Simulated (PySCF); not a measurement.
Db⁷⁰⁺: ionisation energy

Db⁷⁰⁺ [Ar] 3d10 4s2 4p5 (2P) → Db⁷¹⁺ [Ar] 3d10 4s2 4p4 (3P), as a difference of total energies. Computed with PySCF 2.14 in an uncontracted even-tempered set (17 s from 12 bohr⁻², ratio 2.5; 14 p from 16 bohr⁻², ratio 2.5; 7 d from 29 bohr⁻², ratio 2.5; 4 f from 78 bohr⁻², ratio 2.7; 4 g from 120 bohr⁻², ratio 2.7), with scalar relativity by spin-free X2C-1e. Correlated levels: outer shells: [Ne] frozen; virtual orbitals above 40 to 60 times the deepest correlated orbital energy dropped. The calculations carry no spin-orbit coupling.

| method | ionisation energy (eV) |
| --- | --- |
| UHF | 5525.0 |
| LDA | 5528.2 |
| PBE | 5527.4 |
| PBE0 | 5527.3 |
| r2SCAN | 5527.4 |
| B2PLYP | 5527.2 |
| M06 | 5526.8 |
| MP2 (outer shells) | 5526.8 |
| SCS-MP2 (outer shells) | 5526.6 |

Spin-orbit coupling is strong in these open shells (close to jj coupling). The scalar numbers leave it out and a first-order estimate fails, so it can dominate the gap to the real levels.

Breit and QED terms and the two-electron picture change are absent.

For comparison: 5350 ± 60 eV (theoretical estimate listed by NIST; NIST Atomic Spectra Database, ionization energies).
